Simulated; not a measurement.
Reactions of ClGeH₃, SMILES `[Cl][GeH3]`.

Computed with an electronic-structure code on PBE0-D4/def2-TZVP structures; ΔE is electronic, products minus reactants. CBS: MP2 limit from def2 TZ/QZ plus the TZ coupled-cluster correction, frozen cores. This one scheme is used for every species, atoms too. Functionals use def2-TZVPP. No spin–orbit coupling; open shells (•) take unrestricted orbitals. Spin–orbit coupling would lower the free atoms: a little for Cl. For Ge outer-core shells are correlated without core-valence functions, so the limit isn't a true one: a few kJ/mol of doubt a bond, and 10 to 20 or more in all where bonds break to atoms. Scalar relativity is left out up to krypton. One conformer a species, not always the lowest.

```json
{"reaction": "`[Cl][GeH3]` + Cl• → `[Cl][GeH2]`• + HCl", "CCSD(T)/CBS(def2) (eV)": "-0.74"}
{"reaction": "`[Cl][GeH3]` + `BC([SiH3])[SiH2]F` → `B[CH]([SiH3])[GeH3]` + `F[SiH2]Cl`", "CCSD(T)/CBS(def2) (eV)": "?"}
{"reaction": "`[Cl][GeH3]` + `FBC[CH2][AlH2]` → `FB[CH2][GeH3]` + `[AlH2][CH2]Cl`", "CCSD(T)/CBS(def2) (eV)": "?"}
{"reaction": "`[Cl][GeH3]` + `CN([SiH3])[SiH2]Cl` → `C[N]([SiH2]Cl)[GeH2][Cl]` + SiH₄", "CCSD(T)/CBS(def2) (eV)": "0.25"}
{"reaction": "`[Cl][GeH3]` + `N[SiH2][SiH3]` → `[SiH3][SiH2][NH][GeH3]` + HCl", "CCSD(T)/CBS(def2) (eV)": "0.59"}
{"reaction": "`[Cl][GeH3]` + H• → `[Cl][GeH2]`• + H₂", "CCSD(T)/CBS(def2) (eV)": "-0.84"}
{"reaction": "`[Cl][GeH3]` + `BC(=C)O` → `BC(=C)[O][GeH3]` + HCl", "CCSD(T)/CBS(def2) (eV)": "?"}
{"reaction": "`[Cl][GeH3]` + `[CH3][AlH][SH]` → `[CH3][AlH][S][GeH3]` + HCl", "CCSD(T)/CBS(def2) (eV)": "0.19"}
{"reaction": "`[Cl][GeH3]` + `OPO` → `O[P](O)[GeH3]` + HCl", "CCSD(T)/CBS(def2) (eV)": "0.68"}
{"reaction": "`[Cl][GeH3]` + `C1=CN1` → `[GeH3][N]1C=C1` + HCl", "CCSD(T)/CBS(def2) (eV)": "0.85"}
```

Task: Fill in the missing values. (Estimate.)

Result: Computed: `[Cl][GeH3]` + `BC([SiH3])[SiH2]F` → `B[CH]([SiH3])[GeH3]` + `F[SiH2]Cl`: -0.19 eV; `[Cl][GeH3]` + `FBC[CH2][AlH2]` → `FB[CH2][GeH3]` + `[AlH2][CH2]Cl`: +0.81 eV; `[Cl][GeH3]` + `BC(=C)O` → `BC(=C)[O][GeH3]` + HCl: +0.52 eV.

Largest T1 diagnostic: 0.014, for `O[P](O)[GeH3]`.

Wall-clock times of runs on species here (2 to 13 atoms): PBE0-D4/def2-TZVPP single point (23 runs), 0.05 to 15 s each on 2 to 4 threads, plus one NVIDIA H100 GPU for one of the runs; PBE0-D4/def2-TZVP relaxation (23 runs), 0.15 s to 2.1 min each on 2 to 4 threads, plus one NVIDIA H100 GPU for one of the runs; CCSD(T)/def2-TZVPP single point (23 runs), 0.1 s to 4.6 min each on 2 to 4 threads, plus one NVIDIA H100 GPU for 2 of the runs; PBE0-D4/def2-TZVP vibrational analysis (18 runs), 0.15 s to 6.5 min each on 2 to 4 threads. They ran on various AMD EPYC, Arm Neoverse and Intel Xeon processors (where recorded). Some hosts and some GPUs were shared, so the times are rough. The program was a development build.
